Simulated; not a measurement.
Hs IV, configuration [Rn] 5f14 6d4 7s1. All-electron calculation, Dirac Kohn-Sham, LDA (Slater exchange, Perdew-Wang correlation), spin-unpolarised, spherical densities, point nucleus; open shells fill j = l - 1/2 first. Program: a radial shooting solver on a logarithmic mesh with Libxc functionals. Some entries of the table are withheld. Estimate them.

| orbital | occ. | eigenvalue (hartree) | r(max) (bohr) |
|---|---|---|---|
| 1s1/2 | 2 | -6409.101 | (1) |
| 2s1/2 | 2 | -1280.292 | 0.03697 |
| 2p1/2 | 2 | -1239.190 | 0.02478 |
| 2p3/2 | 4 | -913.6888 | 0.03613 |
| 3s1/2 | 2 | -339.8783 | 0.1060 |
| 3p1/2 | 2 | -321.5553 | 0.09705 |
| 3p3/2 | 4 | -243.4764 | 0.1192 |
| 3d3/2 | 4 | -217.0583 | 0.09031 |
| 3d5/2 | 6 | -203.1671 | 0.09581 |
| 4s1/2 | 2 | -95.59978 | 0.2349 |
| 4p1/2 | 2 | -87.05634 | 0.2298 |
| 4p3/2 | 4 | -65.13549 | 0.2708 |
| 4d3/2 | 4 | -52.44647 | 0.2568 |
| 4d5/2 | 6 | -48.78953 | 0.2675 |
| 4f5/2 | 6 | -32.08201 | 0.2198 |
| 4f7/2 | 8 | -31.02295 | 0.2243 |
| 5s1/2 | 2 | -24.56884 | 0.4705 |
| 5p1/2 | 2 | -20.89642 | 0.4772 |
| 5p3/2 | 4 | -14.78625 | 0.5558 |
| 5d3/2 | 4 | -9.61782 | (2) |
| 5d5/2 | 6 | -8.74135 | (3) |
| 6s1/2 | 2 | -4.99169 | 0.9526 |
| 6p1/2 | 2 | -3.76673 | 1.012 |
| 5f5/2 | 6 | -2.78105 | 0.6648 |
| 6p3/2 | 4 | -2.62218 | 1.214 |
| 5f7/2 | 8 | -2.61546 | 0.6786 |
| 6d3/2 | 4 | -1.29453 | 1.497 |
| 7s1/2 | 1 | -1.23233 | 2.173 |
| 6d5/2 | 0 | -1.20366 | 1.580 |
| 7p1/2 | 0 | -0.94456 | 2.469 |
| 7p3/2 | 0 | -0.77044 | 2.952 |
| 6f5/2 | 0 | (4) | 3.323 |
| 6f7/2 | 0 | (5) | 3.369 |

Answer. 
(1) 1s1/2 r(max) (bohr): 0.005749
(2) 5d3/2 r(max) (bohr): 0.5785
(3) 5d5/2 r(max) (bohr): 0.6015
(4) 6f5/2 eigenvalue (hartree): -0.39730
(5) 6f7/2 eigenvalue (hartree): -0.39401

The run behind this took 0.32 s of wall time on one thread (processor not recorded).
